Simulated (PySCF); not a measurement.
The aim was a calculation of CaCl2, charge +1, doublet, geometry from GFN2-xTB (such geometries of metal compounds can be far from the true shape) (a state made from the parent by changing its charge; the spin is typed, not shown lowest) with B3LYP/6-31G, TDA run with PySCF.

Input for PySCF:
```python
from pyscf import gto, scf, dft, tdscf

mol = gto.M(
    atom='''
Ca    0.721741   -0.855019    0.543995
Cl    0.570222    0.732064   -1.279703
Cl   -1.419329    0.273841    0.639709
''',
    basis='6-31g',
    charge=1,
    spin=1,
    verbose=4,
)

mf = dft.UKS(mol)
mf.xc = 'b3lyp'
mf.max_cycle = 2
mf.kernel()
td = mf.TDA()
td.nstates = 5
td.kernel()
td.analyze()
```

The log (banner, timings and long lists left out):

```

WARN: Ground state SCF is not converged

Excitation energies (eV)
[1.09714422 1.65898903 1.9455885  2.32793689 2.52553629]

** Excitation energies and oscillator strengths **
Excited State   1:      1.09714 eV   1130.06 nm  f=0.0002
      26b ->   27b      0.99900
Excited State   2:      1.65899 eV    747.35 nm  f=0.0004
      25b ->   27b     -0.99859
Excited State   3:      1.94559 eV    637.26 nm  f=0.0000
      24b ->   27b     -0.99880
Excited State   4:      2.32794 eV    532.59 nm  f=0.0090
      27a ->   28a     -0.48452
      22b ->   27b     -0.66212
      23b ->   27b     -0.55761
Excited State   5:      2.52554 eV    490.92 nm  f=0.0001
      27a ->   28a     -0.87292
      22b ->   27b      0.35149
      23b ->   27b      0.32306

** Transition electric dipole moments (AU) **
state          X           Y           Z        Dip. S.      Osc.
  1        -0.0306     -0.0543     -0.0447      0.0059      0.0002
  2         0.0595     -0.0706      0.0450      0.0105      0.0004
  3         0.0000     -0.0000     -0.0001      0.0000      0.0000
  4        -0.2813     -0.0648      0.2714      0.1570      0.0090
  5         0.0339      0.0078     -0.0326      0.0023      0.0001

** Transition velocity dipole moments (imaginary part, AU) **
state          X           Y           Z        Dip. S.      Osc.
  1        -0.0031     -0.0055     -0.0045      0.0001      0.0010
  2        -0.0061      0.0073     -0.0047      0.0001      0.0012
  3        -0.0000     -0.0000     -0.0000      0.0000      0.0000
  4         0.0399      0.0092     -0.0385      0.0032      0.0246
  5        -0.0239     -0.0055      0.0231      0.0011      0.0082

** Transition magnetic dipole moments (imaginary part, AU) **
state          X           Y           Z
  1         0.1470      0.0335     -0.1415
  2         0.0001      0.0003      0.0003
  3        -0.4914      0.5823     -0.3705
  4         0.3035      0.5379      0.4429
  5        -0.1099     -0.1948     -0.1604
```

What went wrong, and how is it mended?

The response ran on an unconverged SCF. The run doesn't converge: `WARN: Ground state SCF is not converged`. Mend: converge the SCF first.
```diff
 mf.xc = 'b3lyp'
-mf.max_cycle = 2
 mf.kernel()
```
The mended run converges to -1597.67278 Eh.
